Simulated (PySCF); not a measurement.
Species: C₆H₅NO₂.
SMILES: `O=COc1ccncc1`

Torsions of this conformer, `[O:1]=[CH:2][O:3][c:4]1[cH:5][cH:6][n:7][cH:8][cH:9]1`: O1–C2–O3–C4 0°, C2–O3–C4–C5 174°.

The closed-shell ground state was solved at several levels (PySCF, density fitting, gas phase, non-relativistic). One conformer (not necessarily the lowest) at the GFN2-xTB geometry, without solvent, vibrations or thermal averaging.

```tsv
level	basis functions	HOMO (eV)	LUMO (eV)	gap (eV)	dipole (D)
B3LYP/pcJ-1	293	-7.33	-1.45	5.88	2.28
wB97X-D/def2-SVPD	226	-9.56	0.42	9.98	2.35
```

(1) Estimate the row for PBE0/pcSseg-1, a basis of 178 functions; the other rows only guide the guess.

(2) Over all these levels, which gives the widest orbital gap and which the narrowest?

(3) How far do the dipole and the HOMO energy spread over the levels?

## Answers

(1) HOMO -7.62 eV, LUMO -1.25 eV, gap 6.37 eV, dipole 2.31 D.

(2) wB97X-D/def2-SVPD (range-separated hybrid) has the widest, 9.98 eV, and B3LYP/pcJ-1 (global hybrid, 20 % exact exchange) the narrowest, 5.88 eV. Functional and basis both differ between the two, so the spread mixes both effects.

(3) The dipole runs from 2.28 to 2.35 D (mean 2.31 D) and the HOMO from -9.56 to -7.33 eV.

Wall times with 14 atoms in the input: PBE0/pcSseg-1 NMR shielding, 19 s; TDDFT wB97X-D/def2-SVPD, 36 s; B3LYP/pcJ-1 indirect spin-spin coupling, 80 s. They ran on one thread (processor not recorded). Each time covers all that its run computed.
